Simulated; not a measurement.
C2H8Si2 can be A, `CC1[SiH2][SiH2]1`, or B, `C=C[SiH2][SiH3]`.

Computed with an electronic-structure code on PBE0-D4/def2-TZVP structures; ΔE is electronic, products minus reactants. CBS: MP2 limit from def2 TZ/QZ plus the TZ coupled-cluster correction, frozen cores. DFT in def2-TZVPP. B3LYP here is the variant with VWN-RPA as its local correlation; programs differ in this. One conformer a species, not always the lowest.

A:

Z-matrix (Å, degrees):
```
C
C 1 1.517
H 1 1.093 2 111.4
H 1 1.094 2 111.5 3 119.7
H 1 1.094 2 111.5 3 -119.7
Si 2 1.903 1 121.9 3 44.1
Si 2 1.903 1 121.9 3 -44.1
H 2 1.093 1 113.1 3 -180.0
H 6 1.483 2 115.3 1 -8.2
H 6 1.483 2 117.4 1 128.9
H 7 1.483 2 117.4 1 -128.9
H 7 1.483 2 115.3 1 8.2
```

B:

```xyz
12

C     0.1000    0.1349    2.3395
C     0.6303    0.4301    1.1556
Si    0.5394   -0.6993   -0.3214
Si   -0.7790    0.2552   -2.0067
H    -0.4055   -0.8095    2.5204
H     0.1482    0.8207    3.1807
H     1.1226    1.3948    1.0395
H     1.9020   -0.9453   -0.8736
H    -0.0462   -2.0010    0.1039
H    -2.1740    0.4484   -1.5260
H    -0.2292    1.5833   -2.3955
H    -0.8088   -0.6121   -3.2162
```

Question: Which is lower in electronic energy at CCSD(T)/CBS, and by how much? (An estimate is asked.)

Answer: The calculation gave: B, by 8.5 kcal/mol.

Question: Give E(B) − E(A) in kcal/mol with ωB97M-V, MP2/def2-TZVPP, B3LYP-D4, PBE0-D4, CCSD(T)/def2-TZVPP, B2PLYP, PBE-D4. (Estimate.)

Answer: The calculation gave: ωB97M-V -7.0, MP2/def2-TZVPP -6.2, B3LYP-D4 -10.5, PBE0-D4 -4.4, CCSD(T)/def2-TZVPP -9.1, B2PLYP -9.9, PBE-D4 -4.8. None reverses the order clearly.

Largest T1 diagnostic: 0.013.

In def2-TZVPP, CCSD(T) changes the Hartree–Fock value by +8.4 kcal/mol (the triples alone add +0.8 kcal/mol) and MP2 changes it by +11.3 kcal/mol. The D4 term adds +0.7 kcal/mol with B3LYP and +0.3 kcal/mol with PBE0; it sums over pairs of atoms, weighted by their polarisabilities, and B3LYP, whose exchange is more repulsive, gets the larger term.

Wall-clock times of runs on species here (12 atoms): PBE-D4/def2-TZVPP single point (2 runs), 2 to 2.8 s each; PBE0-D4/def2-TZVPP single point (2 runs), 2.2 to 3.6 s each; B97M-V/def2-TZVPP single point, 5.5 s; wB97M-V/def2-TZVPP single point (2 runs), 7 to 11 s each; CCSD(T)/def2-TZVPP single point (2 runs), 47 to 77 s each; PBE0-D4/def2-TZVP vibrational analysis, 1.8 min. They ran on 4 threads of AMD EPYC 7R43 (where recorded). Some hosts were shared with other jobs. The program was a development build.
